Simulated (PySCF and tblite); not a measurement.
Results of a calculation; reference values are marked as such.
C₄H₆ClNO, numbered as in [NH2:1][C:2](=[O:3])/[CH:4]=[CH:5]/[CH2:6][Cl:7].

Conformers came from 150 starts (ETKDG and KDG, MMFF94s, GFN2-xTB); geometries are GFN2-xTB. Weights use PBE0-D3(BJ)/pcSseg-1 energies plus GFN2-xTB zero-point and thermal terms (modes under about 100 cm⁻¹ blended into free rotors). Symmetry numbers and mirror images are counted. Conformers within 2.5 kcal/mol (GFN2-xTB free energy) were kept, 6 at most. Run with PySCF (density fitting) and tblite.

Torsions listed: H1–N1–C2–O3, O3–C2–C4–C5, C4–C5–C6–Cl7. Of a mirror pair one member is shown.

| conformer | shape | symmetry | dipole D |
| --- | --- | --- | --- |
| 1 | -3°, -144°, 8° | C1 (pair) | 5.08 |
| 2 | 3°, 144°, -114° | C1 (pair) | 2.38 |
| 3 | 180°, 0°, 0° | Cs | 1.76 |
| 4 | -2°, 4°, -112° | C1 (pair) | 4.32 |

Task: Which of these conformers is the most populated at 298.15 K, and with what share?

Result: Conformer 3, about 74 %.

Task: Give the DFT energies and free energies relative to the lowest, and all weights.

Result: 
```json
{"conformer": "1", "shape": "-3°, -144°, 8°", "E(DFT) kcal/mol": "3.35", "G(298.15 K) kcal/mol": "2.91", "weight %": "0.5"}
{"conformer": "2", "shape": "3°, 144°, -114°", "E(DFT) kcal/mol": "2.45", "G(298.15 K) kcal/mol": "2.34", "weight %": "1.4"}
{"conformer": "3", "shape": "180°, 0°, 0°", "E(DFT) kcal/mol": "0.00", "G(298.15 K) kcal/mol": "0.00", "weight %": "73.6"}
{"conformer": "4", "shape": "-2°, 4°, -112°", "E(DFT) kcal/mol": "0.94", "G(298.15 K) kcal/mol": "0.65", "weight %": "24.5"}
```

Task: How does its share change from 250 K to 350 K?

Result: From 80 % to 67 %; the mixing entropy goes from 1.34 to 1.97 cal/(mol K).

The minima are those of GFN2-xTB; planar forms about aryl–S or allylic bonds may be saddles in DFT.

Run time: the run behind this (13 atoms in its input) took 61 s of wall time on one thread of Arm Neoverse V1. The host was shared with other jobs.
